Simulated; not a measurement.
The numbers below are computed, except where a source is named.
All-electron atom: No81+ in [Ar] 3d3. Code: a radial shooting solver on a logarithmic mesh with Libxc functionals. Model: Dirac Kohn-Sham, relativistic LDA (MacDonald-Vosko exchange, VWN5 correlation), spin-unpolarised, spherical densities, finite nucleus; open shells fill j = l - 1/2 first; Fermi nuclear charge, rms radius 5.9 fm (estimated from 0.836 A^(1/3) + 0.57 fm).

Unscreened Slater integrals over Kohn-Sham orbitals (cm^-1). Large and small components are both included. Empty in this configuration: 3d5/2.

\begin{tabular}{lr}
integral & value \\ \hline
F0(3d3/2,3d3/2) & 1800800 \\
F2(3d3/2,3d3/2) & 918960 \\
F0(3d3/2,3p3/2) & 1622200 \\
F2(3d3/2,3p3/2) & 748730 \\
G1(3d3/2,3p3/2) & 739980 \\
G3(3d3/2,3p3/2) & 502550 \\
F0(3d3/2,3p1/2) & 1765200 \\
G1(3d3/2,3p1/2) & 974920 \\
F0(3d3/2,3s1/2) & 1693100 \\
G2(3d3/2,3s1/2) & 677020 \\
F0(3d3/2,3d5/2) & 1758600 \\
F2(3d3/2,3d5/2) & 903940 \\
G2(3d3/2,3d5/2) & 867120 \\
G4(3d3/2,3d5/2) & 561420 \\
F0(3p3/2,3p3/2) & 1520900 \\
F2(3p3/2,3p3/2) & 746700 \\
F0(3p3/2,3p1/2) & 1627500 \\
G2(3p3/2,3p1/2) & 718240 \\
F0(3p3/2,3s1/2) & 1572900 \\
G1(3p3/2,3s1/2) & 995620 \\
F0(3p3/2,3d5/2) & 1591900 \\
F2(3p3/2,3d5/2) & 754660 \\
G1(3p3/2,3d5/2) & 771030 \\
G3(3p3/2,3d5/2) & 524270 \\
F0(3p1/2,3p1/2) & 1774000 \\
F0(3p1/2,3s1/2) & 1696700 \\
G1(3p1/2,3s1/2) & 1015300 \\
F0(3p1/2,3d5/2) & 1725200 \\
G3(3p1/2,3d5/2) & 620490 \\
F0(3s1/2,3s1/2) & 1637000 \\
F0(3s1/2,3d5/2) & 1659100 \\
G2(3s1/2,3d5/2) & 691920 \\
F0(3d5/2,3d5/2) & 1720500 \\
F2(3d5/2,3d5/2) & 893610 \\
F4(3d5/2,3d5/2) & 579150 \\
\end{tabular}

The calculation behind this took 0.06 s (wall time) on one thread (processor not recorded).
